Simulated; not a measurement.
Values are calculated unless marked as measured or tabulated.
The rhenium ion Re46+, 29 electrons, occupied as [Ar] 3d9.75 4s1 4p0.25 (fractional occupations, a model configuration). Level of theory: Dirac Kohn-Sham, LDA (Slater exchange, Perdew-Zunger correlation), spin-unpolarised, spherical densities, finite nucleus; open shells fill j = l - 1/2 first; Fermi nuclear charge, rms radius 5.3698 fm (a radial shooting solver on a logarithmic mesh with Libxc functionals).

Unscreened Slater integrals over Kohn-Sham orbitals (eV). Large and small components are both included. Empty in this configuration: 4p3/2.

F0(4p1/2,4p1/2): 64.667
F0(4p1/2,4s1/2): 64.186
G1(4p1/2,4s1/2): 42.628
F0(4p1/2,3d5/2): 81.081
G3(4p1/2,3d5/2): 8.0808
F0(4p1/2,3d3/2): 81.488
G1(4p1/2,3d3/2): 7.9589
F0(4p1/2,4p3/2): 62.998
G2(4p1/2,4p3/2): 31.839
F0(4s1/2,4s1/2): 63.773
F0(4s1/2,3d5/2): 79.823
G2(4s1/2,3d5/2): 7.6979
F0(4s1/2,3d3/2): 80.190
G2(4s1/2,3d3/2): 7.6071
F0(4s1/2,4p3/2): 62.584
G1(4s1/2,4p3/2): 41.813
F0(3d5/2,3d5/2): 140.60
F2(3d5/2,3d5/2): 72.160
F4(3d5/2,3d5/2): 46.548
F0(3d5/2,3d3/2): 142.29
F2(3d5/2,3d3/2): 72.694
G2(3d5/2,3d3/2): 71.337
G4(3d5/2,3d3/2): 45.996
F0(3d5/2,4p3/2): 77.885
F2(3d5/2,4p3/2): 22.889
G1(3d5/2,4p3/2): 7.3876
G3(3d5/2,4p3/2): 7.5196
F0(3d3/2,3d3/2): 144.07
F2(3d3/2,3d3/2): 73.330
F0(3d3/2,4p3/2): 78.259
F2(3d3/2,4p3/2): 22.540
G1(3d3/2,4p3/2): 7.3719
G3(3d3/2,4p3/2): 7.4018
F0(4p3/2,4p3/2): 61.512
F2(4p3/2,4p3/2): 31.770

The run behind this took 0.08 s (wall time) on one thread (processor not recorded).
